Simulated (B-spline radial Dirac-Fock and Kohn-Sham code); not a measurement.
## Photoelectron lines of Es⁵⁺ at 387 eV

System: Es⁵⁺, configuration 1s2 2s2 2p6 3s2 3p6 3d10 4s2 4p6 4d10 4f14 5s2 5p6 5d10 5f8 6s2 6p6.

These are calculated numbers from a B-spline atomic structure program; the model is the independent-particle Dirac-Slater model, thresholds from Dirac-Fock. The asymmetry parameter β is from the dipole term alone. Kinetic energies are from the vacuum level. Open shells are spread statistically over j, without multiplet splitting.

```tsv
subshell	electrons	binding (eV)	kinetic (eV)	σ (kb)	β
5p3/2	4	344.4	42.64	?	?
5d3/2	4	221.6	165.4	91.1	-0.83
5d5/2	6	208.0	179.0	165	-0.67
5f5/2	3.43	75.37	311.6	113	-0.15
5f7/2	4.57	73.27	313.7	161	-0.05
6s	2	129.7	257.3	18.1	0.64
6p1/2	2	101.1	285.9	14.4	0.08
6p3/2	4	83.44	303.6	47.9	0.09
```

Q: What are σ and β for 5p3/2?

A: σ = 212 kb, the largest of all subshells and 26 % of the total, and β = -0.69.
